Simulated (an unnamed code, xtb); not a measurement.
One start relaxed at several levels (xtb for GFN2-xTB, else the unnamed code in def2-TZVP; the unnamed code runs restricted): trigermane (intended: SMILES [GeH3][GeH2][GeH3]), flat 2D drawing taken as the geometry.

```xyz
11

Ge     0.1261    -1.7507     1.6067
Ge     0.0005     0.0000    -0.0002
Ge    -0.1251     1.7508    -1.6072
H      0.2053    -2.8550     2.6204
H     -1.3018    -1.4916     2.0006
H      1.5534    -2.0097     1.2131
H      1.4361    -0.2605    -0.3962
H     -1.4359     0.2606     0.3960
H     -0.2043     2.8539    -2.6198
H     -1.5529     2.0098    -1.2134
H      1.2990     1.4924    -2.0000
```
Charge 0, spin multiplicity 1.

Saddle points are followed down their imaginary modes. Bonds are judged by distance (1.2 times the sum of covalent radii, 1.32 for bridging hydrogen, 1.5 where pieces are held stiffly; atoms across a flat four-ring of two O, N, S or halogen bridges, and doubly bridged s-block atoms, are not joined).

```json
[
 {"level": "GFN2-xTB", "first stationary point": "probably a shallow saddle point (28i cm⁻¹; another run reaches a lower structure with the same bonds)", "lowering from it (kcal/mol)": "0.1", "final structure": "same bonds", "point group": "Cs", "Ge–Ge bonds (Å)": "2.381", "Ge–H bonds (Å)": "1.499 to 1.513", "lowest mode (cm⁻¹)": "26", "rough cost (core-s, shared machine)": "-"},
 {"level": "PBE", "first stationary point": "minimum", "lowering from it (kcal/mol)": "0.0", "final structure": "same bonds", "point group": "C2v", "Ge–Ge bonds (Å)": "2.439", "Ge–H bonds (Å)": "1.548 to 1.551", "lowest mode (cm⁻¹)": "61", "rough cost (core-s, shared machine)": "400"},
 {"level": "PBE0", "first stationary point": "minimum", "lowering from it (kcal/mol)": "0.0", "final structure": "same bonds", "point group": "C2v", "Ge–Ge bonds (Å)": "2.425", "Ge–H bonds (Å)": "1.538 to 1.541", "lowest mode (cm⁻¹)": "63", "rough cost (core-s, shared machine)": "800"}
]
```

GFN2-xTB: At the first point: The run left the plane of its flat start without a push: numerical noise or an electronic solution of lower symmetry broke it.
PBE, PBE0: The run left the plane of its flat start without a push: numerical noise or an electronic solution of lower symmetry broke it.
